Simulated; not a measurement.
Input (RPA@PBE/cc-pVTZ):

Input:
```yaml
crystal:
  periodic: [false, false, false]
  atoms:
    - {symbol: C, position_ang: [1.72104225, -0.66666999, -0.22919540]}
    - {symbol: C, position_ang: [0.62178908, 0.04381524, -0.24510990]}
    - {symbol: C, position_ang: [0.62952120, 1.54609760, -0.11275537]}
    - {symbol: C, position_ang: [-0.73865400, -0.61958356, -0.40289185]}
    - {symbol: C, position_ang: [-1.63665866, -0.46269615, 0.82711021]}
    - {symbol: H, position_ang: [1.99205635, -1.70828409, -0.30768596]}
    - {symbol: H, position_ang: [0.11306222, 2.00513414, -0.96085992]}
    - {symbol: H, position_ang: [1.64569289, 1.93321150, -0.07220185]}
    - {symbol: H, position_ang: [0.10574416, 1.86236273, 0.79241806]}
    - {symbol: H, position_ang: [-1.23486527, -0.17847762, -1.27466139]}
    - {symbol: H, position_ang: [-0.60018017, -1.67959167, -0.62132999]}
    - {symbol: H, position_ang: [-1.85686723, 0.58494367, 1.03587654]}
    - {symbol: H, position_ang: [-1.15906580, -0.88910379, 1.71107848]}
    - {symbol: H, position_ang: [-2.58781625, -0.97597384, 0.67441986]}
basis:
  gaussian:
    orbitals: cc-pVTZ
hamiltonian:
  xc: pbe
magnetization: {spin_polarized: true, initial_magnetization: 1}
correlation: {method: rpa, electrons: outside_noble_gas}
```

End of the output:

```
integrals: 0.72 GiB planned
1552 factors; integrals over basis functions are off by at most 1.1e-3 eV
0.40 GiB of the device are held for the grids
1.30 GiB of device memory are held for the factors and their scratch space
mean field: 1.84 GiB planned
mean field evaluation 1: about -5306.9648 eV, gradient 5.8e1 eV
mean field evaluation 2: about -5306.9521 eV, gradient 5.8e1 eV
mean field evaluation 4: about -5320.1553 eV, gradient 2.6e1 eV
mean field evaluation 8: about -5323.5291 eV, gradient 2.3e-1 eV
mean field evaluation 16: about -5323.5279 eV, gradient 5.5e-4 eV
mean field -5323.52787389 eV, -195.6360409488 hartree, gradient 4.0e-6 eV, S^2 0.757814; 0 other end points of the search recorded, 0 dependent functions left out
5 core orbitals not correlated
reference -5293.09849618 eV, -194.5177819434 hartree; 15, 14 occupied and 256, 257 virtual orbitals, 1552 factors
Total energy: -5331.17342984 eV, -195.9170099474 hartree
```
